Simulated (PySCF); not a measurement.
C4F5, charge +1, triplet (typed; the unrestricted solution is spin-contaminated), geometry from GFN2-xTB of the parent state (a state made from the parent by changing its charge; the spin is typed, not shown lowest); DF-HF/6-31G** (PySCF).

PySCF was given this input:
```python
from pyscf import gto, scf

mol = gto.Mole()
mol.atom = '''
    F    -0.084173    2.249266    0.446934
    C     0.065248    1.024204    0.185780
    C     1.161509    0.211998   -0.158076
    F     2.409109    0.439709   -0.327868
    C     0.366191   -0.945458   -0.244497
    F     0.589073   -2.157112   -0.515649
    C    -0.933754   -0.170428    0.127079
    F    -1.498155   -0.506632    1.271355
    F    -1.855318   -0.105442   -0.814963
'''
mol.basis = '6-31g**'
mol.charge = 1
mol.spin = 2
mol.verbose = 5
mol.build()

mf = scf.UHF(mol)
mf = mf.density_fit(auxbasis='def2-universal-jkfit')
mf.kernel()
```

Problem. Write the output that PySCF gives for this input, abridged.

Solution. 
```
PySCF version 2.14.0

[INPUT] verbose = 5
[INPUT] max_memory = 4000
[INPUT] num. atoms = 9
[INPUT] num. electrons = 68
[INPUT] charge = 1
[INPUT] spin (= nelec alpha-beta = 2S) = 2
[INPUT] symmetry False subgroup None
[INPUT] Mole.unit = angstrom
[INPUT] Symbol           X                Y                Z      unit          X                Y                Z       unit  Magmom
[...]
[INPUT] ---------------- BASIS SET ----------------
[INPUT] l, kappa, [nprim/nctr], expnt,             c_1 c_2 ...
[INPUT] F
[...]
                                1051.36609        0.0139160796
                                239.28569         0.0684053245
                                67.3974453        0.23318576
                                21.5199573        0.471267439
                                7.4031013         0.356618546
[...]
                                4.80830834        -0.146451658
                                1.34406986        1.12868858
[...]
                                4.80830834        0.345912103
                                1.34406986        0.722469957
[...]
[INPUT] C
[...]
                                457.36951         0.0140373
                                103.94869         0.0688426
                                29.210155         0.2321844
                                9.286663          0.4679413
                                3.163927          0.362312
[...]
                                1.8812885         -0.1608542
                                0.5442493         1.1434564
[...]
                                1.8812885         0.316424
                                0.5442493         0.7443083
[...]
nuclear repulsion = 469.59776132446
number of shells = 54
number of NR pGTOs = 243
number of NR cGTOs = 126
basis = 6-31g**
ecp = {}

******** <class 'pyscf.df.df_jk.DFUHF'> ********
method = DFUHF
initial guess = minao
damping factor = 0
level_shift factor = 0
DIIS = <class 'pyscf.scf.diis.CDIIS'>
diis_start_cycle = 1
diis_space = 8
diis_damp = 0
SCF conv_tol = 1e-09
SCF conv_tol_grad = None
SCF max_cycles = 50
direct_scf = False
number electrons alpha = 35  beta = 33
Set gradient conv threshold to 3.16228e-05
******** <class 'pyscf.df.df.DF'> ********
auxbasis = def2-universal-jkfit
num shells = 225, num cGTOs = 685
size of aux basis 685
int3c2e [1/1], AO [0:54], nrow = 8001
E1 = -1832.9543659599385  E2 = 712.4532442286236  Ecoul = 783.9210865974052  Exc = -71.46784236878159
init E= -650.903360406855
cond(S) = 5474.383524394086

  alpha mo_energy =
[-2.64989289e+01 -2.64989100e+01 -2.64955779e+01 -2.64896222e+01
 -2.64892775e+01 -1.13293152e+01 -1.13178716e+01 -1.13156506e+01
 -1.13121865e+01 -2.03698745e+00 -1.92116143e+00 -1.90291788e+00
 -1.86304295e+00 -1.75350694e+00 -1.43645838e+00 -1.02278872e+00
 -1.00203011e+00 -8.99328811e-01 -8.42828822e-01 -8.09923722e-01
 -7.92160938e-01 -7.53960988e-01 -7.43855836e-01 -7.36722920e-01
 -7.23919496e-01 -7.08292509e-01 -7.03427096e-01 -6.91764218e-01
 -6.60200120e-01 -6.26112042e-01 -5.11574578e-01 -4.65569223e-01
 -2.74625032e-01 -2.72299988e-01 -4.32500213e-04  1.36315302e-01
  1.38750721e-01  2.53741052e-01  3.23404739e-01  3.34252550e-01
  3.74409448e-01  3.95355670e-01  4.41917136e-01  5.78882325e-01
  6.05904644e-01  6.83049179e-01  6.97525325e-01  7.30897633e-01
  7.39786096e-01  7.54345828e-01  8.06769833e-01  8.07397219e-01
  8.70851879e-01  8.91749062e-01  9.36716339e-01  9.36953351e-01
  1.02154533e+00  1.06970522e+00  1.16773975e+00  1.19564862e+00
  1.34467074e+00  1.37261571e+00  1.37903103e+00  1.39032200e+00
  1.44054258e+00  1.45329820e+00  1.46465718e+00  1.50084075e+00
  1.53755373e+00  1.56464026e+00  1.58759308e+00  1.60439848e+00
  1.60939453e+00  1.63653375e+00  1.63899121e+00  1.64336649e+00
  1.66970865e+00  1.67521652e+00  1.72006476e+00  1.85516127e+00
  1.86256355e+00  1.86648737e+00  1.89628366e+00  1.90232188e+00
  1.94039220e+00  1.97336545e+00  1.98000575e+00  1.99862350e+00
[...]
 -11.78132589 -11.65374824 -11.65373941 -11.64166973  -1.99256091
  -1.95413869  -1.95403902  -1.92126999  -1.91886036  -1.51923514
  -1.24134696  -1.23687917  -1.11875658  -1.09719163  -1.09675546
  -1.08972366  -1.03859201  -1.03147013  -1.02049607  -1.01881709
  -0.98733935  -0.97625606  -0.97206777  -0.94803519  -0.93004527
  -0.9087471   -0.88210526  -0.79063016  -0.75335372  -0.61575809
  -0.06466936  -0.02892336   0.04293002   0.08806811   0.13727682
   0.16981696   0.17923894   0.21467127   0.32581935   0.39802245
   0.4350293    0.44567305   0.46068664   0.48126034   0.5002767
   0.5209431    0.55539971   0.58629115   0.64926081   0.67253381
   0.69344095   0.77249079   0.82896461   0.90714534   0.95088768
   1.09957851   1.1492908    1.17422406   1.18858505   1.22499347
   1.2543232    1.25652134   1.28639194   1.35088669   1.35193257
   1.36535939   1.37653308   1.41172196   1.41656366   1.42893767
   1.43433342   1.4738156    1.4888632    1.50839423   1.60849524
   1.61270733   1.62751517   1.62854674   1.66577163   1.70438822
   1.76842327   1.77645326   1.78361583   1.82506007   1.8334396
   1.87884765   1.91129578   1.9264025    1.94906326   1.9529761
   1.99276478   2.01835227   2.01949801   2.08885916   2.1515043
   2.1597242    2.17862391   2.23575157   2.244206     2.25412789
   2.33538233   2.33699479   2.34602837   2.4480371    2.45990229
   2.55541052   2.58030685   2.59512563   2.61523837   2.73320119
   2.73902399   2.81324834   2.94361534   2.99220136   3.04264761
   3.18008802   3.199599     3.2358675    3.25468771   3.40308535
   3.47797629]
  beta  mo_energy =
[-2.66242120e+01 -2.66241829e+01 -2.66068613e+01 -2.66068482e+01
 -2.65962730e+01 -1.17801525e+01 -1.16561147e+01 -1.16232335e+01
 -1.16231959e+01 -1.97091439e+00 -1.93106883e+00 -1.92848105e+00
 -1.92223172e+00 -1.89815258e+00 -1.46853958e+00 -1.21289632e+00
 -1.15158451e+00 -1.10815004e+00 -1.08340857e+00 -1.06766506e+00
 -1.02690568e+00 -1.02606332e+00 -1.00275448e+00 -9.91097194e-01
 -9.54093636e-01 -9.51471215e-01 -9.49906342e-01 -9.30865401e-01
 -9.21278239e-01 -8.93135016e-01 -8.43199309e-01 -8.33040512e-01
 -6.79332095e-01 -3.95832011e-01 -1.14359794e-01 -6.72663226e-02
  4.40678531e-04  1.10017171e-01  1.36392729e-01  1.65087686e-01
  1.94443542e-01  2.35543284e-01  2.39730015e-01  3.70873787e-01
  4.13412201e-01  4.41141733e-01  4.82685344e-01  4.87000427e-01
  4.92345069e-01  5.38725833e-01  5.52080264e-01  5.91119326e-01
  6.08873842e-01  6.70705598e-01  6.92963700e-01  7.13528710e-01
  7.78923592e-01  8.43973072e-01  9.40378292e-01  9.50484015e-01
  1.15760642e+00  1.16128218e+00  1.18956929e+00  1.19539761e+00
  1.22954485e+00  1.26155964e+00  1.28700491e+00  1.29603839e+00
  1.35610838e+00  1.37352771e+00  1.37754428e+00  1.40377940e+00
  1.41385860e+00  1.42094286e+00  1.44926376e+00  1.44953354e+00
  1.48015457e+00  1.50566136e+00  1.52240395e+00  1.63117616e+00
  1.64202608e+00  1.64535638e+00  1.66597514e+00  1.67187929e+00
  1.72404847e+00  1.77453612e+00  1.78079279e+00  1.78735271e+00
  1.83244120e+00  1.85438845e+00  1.88631551e+00  1.92342062e+00
  1.93702947e+00  1.95579047e+00  1.97015450e+00  2.00107914e+00
  2.02922333e+00  2.04922831e+00  2.09265849e+00  2.16688524e+00
  2.17112850e+00  2.19520741e+00  2.24987559e+00  2.25725351e+00
  2.26886185e+00  2.34459278e+00  2.35605442e+00  2.36742910e+00
  2.46038267e+00  2.46927772e+00  2.57061580e+00  2.60968793e+00
  2.62008157e+00  2.62457539e+00  2.74894899e+00  2.76333153e+00
  2.83163773e+00  2.95674450e+00  3.00292651e+00  3.05567356e+00
  3.18471980e+00  3.20528802e+00  3.23934700e+00  3.26687069e+00
  3.41506059e+00  3.48282769e+00]
multiplicity <S^2> = 2.2380154  2S+1 = 3.1546888
E1 = -1816.0017341038438  E2 = 698.3380896406586  Ecoul = 769.1435985944986  Exc = -70.80550895383999
Extra cycle  E= -648.065883138725  delta_E= -4.75e-11  |g|= 4.56e-06  |ddm|= 8.46e-06
converged SCF energy = -648.065883138725  <S^2> = 2.2380154  2S+1 = 3.1546888
```
